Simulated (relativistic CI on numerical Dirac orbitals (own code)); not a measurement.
Computed by Dirac-Coulomb-Breit CI, orbitals from a KLI potential per configuration, model QED, unscaled Slater integrals (own radial code, finite nucleus).

CI space (outside the closed core [Kr] 4d10): 4f14.5s2.5p6.5d9, 4f14.5s2.5p6.5d8.5f, 4f14.5s2.5p5.5d10, 4f14.5s2.5p6.5d8.6s, 4f14.5s2.5p6.5d8.5g, 4f14.5s2.5p5.5d9.5f, 4f14.5s.5p6.5d10, 4f14.5s2.5p6.5d7.5f.6s, 4f14.5s2.5p6.5d8.6p, 4f14.5s2.5p5.5d9.5g, 4f14.5s.5p6.5d9.5f, 4f14.5s2.5p6.5d7.6s.6p, 4f14.5s2.5p6.5d7.5f.5g, 4f14.5s2.5p6.5d8.6d, 4f14.5s2.5p5.5d9.6s, 4f14.5s.5p6.5d9.5g, 4f14.5s2.5p6.5d8.6f, 4f14.5s2.5p6.5d8.7s, 4f14.5s2.5p5.5d9.6p, 4f14.5s2.5p6.5d8.7p, 4f13.5s2.5p6.5d10, 4f14.5p6.5d10.5f, 4f14.5p6.5d10.6p, 4f14.5s2.5p6.5d7.6s2, 4f14.5s2.5p6.5d6.5f.6s2, 4f14.5s2.5p6.5d6.5g.6s2, 4f14.5s2.5p5.5d7.5f.6s2, 4f14.5p6.5d10.6s, 4f14.5p5.5d10.5f.6s, 4f14.5p6.5d10.5g, 4f14.5p5.5d10.5f.5g, 4f14.5p6.5d9.6s2, 4f14.5p6.5d8.5f.6s2, 4f14.5p5.5d10.6s2, 4f14.5p6.5d8.5g.6s2, 4f14.5p5.5d9.5f.6s2. Double excitations out of closed p, d and f shells are left out; levels of such configurations are missing from the list, as are those of other unlisted configurations, and high levels can miss mixing partners.

At this charge energies of transitions that change n are usually good to better than 1 %, and those within a shell (Δn = 0) to a few per cent.

Outline of the computed level scheme of Mc XXXIX. Lowest level of each configuration: 4f14.5s2.5p6.5d9 2D_5/2 at 0.000 eV; 4f14.5s2.5p6.5d8.5f 4D°_5/2 at 211.391 eV; 4f14.5s2.5p5.5d10 2P°_3/2 at 221.388 eV; 4f14.5s2.5p6.5d8.6s 4F_9/2 at 265.744 eV.

Some strong electric-dipole decays among the lowest 45 levels: 4f14.5s2.5p6.5d8.5f 2F°_5/2 → 4f14.5s2.5p6.5d9 2D_5/2 (7.5e+11 s⁻¹); 4f14.5s2.5p6.5d8.5f 2G°_7/2 → 4f14.5s2.5p6.5d9 2D_5/2 (7.0e+11 s⁻¹); 4f14.5s2.5p6.5d8.5f 2D°_3/2 → 4f14.5s2.5p6.5d9 2D_5/2 (5.5e+11 s⁻¹); 4f14.5s2.5p6.5d8.5f 4G°_5/2 → 4f14.5s2.5p6.5d9 2D_5/2 (1.0e+10 s⁻¹); 4f14.5s2.5p6.5d8.5f 2F°_7/2 → 4f14.5s2.5p6.5d9 2D_5/2 (9.7e+09 s⁻¹); 4f14.5s2.5p6.5d8.5f 4H°_7/2 → 4f14.5s2.5p6.5d9 2D_5/2 (7.6e+09 s⁻¹); 4f14.5s2.5p6.5d8.5f 4G°_7/2 → 4f14.5s2.5p6.5d9 2D_5/2 (7.4e+09 s⁻¹); 4f14.5s2.5p5.5d10 2P°_3/2 → 4f14.5s2.5p6.5d9 2D_3/2 (6.3e+09 s⁻¹).

LS names give the leading component of a level, which can be under half, so a name can repeat, a term be missing and a line seem to break the LS rules.

Timing: the run behind this needed 18 s on one thread of AMD EPYC 7R43 (Zen 3). The host was shared with other jobs.
